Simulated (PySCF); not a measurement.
Ligand exchange on a metal centre used in film growth or etching (Zn Cl-N(CH3)2). Gas-phase values, no solvent. One relaxed conformer stands for each flexible species; it need not be the lowest.

Level of theory: B3LYP-D3(BJ)/def2-TZVP // TPSS-D3(BJ)/def2-SVP (PySCF). All candidates: neutral, multiplicity 1. B3LYP has the VWN-RPA correlation part, as in Gaussian. 

```
Property          Value
-------------  --------
HOMO           -5.53 eV
HOMO–LUMO gap   5.00 eV
LUMO           -0.53 eV
```

Question: Say which member has these values.
A. [Zn(Cl)2]
B. [Zn(Cl)(N(CH3)2)]
C. [Zn(N(CH3)2)2]

Answer: C, [Zn(N(CH3)2)2]. The others give [Zn(Cl)(N(CH3)2)]: -5.97 eV, 4.71 eV, -1.25 eV; [Zn(Cl)2]: -8.86 eV, 6.74 eV, -2.11 eV
